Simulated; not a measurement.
Species: the astatine ion At7+. Configuration: [Xe] 4f14 5d10 (the NIST ground configuration).

Calculated with a radial shooting solver on a logarithmic mesh with Libxc functionals: scalar-relativistic Kohn-Sham, exchange-only LDA, spin-polarised, spherical densities, finite nucleus; Fermi nuclear charge, rms radius 5.5391 fm.

Energy parts (eV):
| part | energy |
|---|---|
| total | -621185.09 |
| kinetic | 709180.77 |
| electron-nucleus | -1549972.21 |
| Hartree | 230156.97 |
| exchange | -10550.62 |

Orbitals (lengths in bohr, moments of r in powers of bohr; r(max) is where P^2 peaks; r(90%) holds 90 % of the orbital's charge):
| orbital | occ. | eigenvalue (eV) | <1/r> | r(max) | <r> | r(90%) |
|---|---|---|---|---|---|---|
| 1s | 2 | -95868.07 | 107.1 | 0.009311 | 0.01530 | 0.0281 |
| 2s | 2 | -17452.22 | 25.19 | 0.05437 | 0.06435 | 0.100 |
| 2p | 6 | -14868.77 | 21.85 | 0.04556 | 0.05884 | 0.0961 |
| 3s | 2 | -4321.784 | 9.329 | 0.1534 | 0.1661 | 0.244 |
| 3p | 6 | -3588.490 | 8.369 | 0.1542 | 0.1686 | 0.252 |
| 3d | 10 | -2871.660 | 7.832 | 0.1257 | 0.1529 | 0.237 |
| 4s | 2 | -1081.451 | 4.039 | 0.3436 | 0.3636 | 0.521 |
| 4p | 6 | -841.0938 | 3.612 | 0.3637 | 0.3887 | 0.562 |
| 4d | 10 | -572.8244 | 3.255 | 0.3685 | 0.4065 | 0.604 |
| 4f | 14 | -279.1237 | 2.885 | 0.3270 | 0.4174 | 0.657 |
| 5s | 2 | -270.0215 | 1.750 | 0.7348 | 0.7862 | 1.12 |
| 5p | 6 | -200.0134 | 1.510 | 0.8176 | 0.8891 | 1.27 |
| 5d | 10 | -121.5119 | 1.205 | 0.9576 | 1.085 | 1.59 |

The highest occupied level is 5d at -121.51 eV. The density falls to 0.001 e/bohr^3 at r = 2.58 bohr. Summed over all electrons, <r^2> = 26.78 bohr^2, which gives a Langevin (diamagnetic) susceptibility term of -21.2 x 10^-6 cm^3/mol.

The run behind this took 1.5 s of wall time on one thread (processor not recorded).
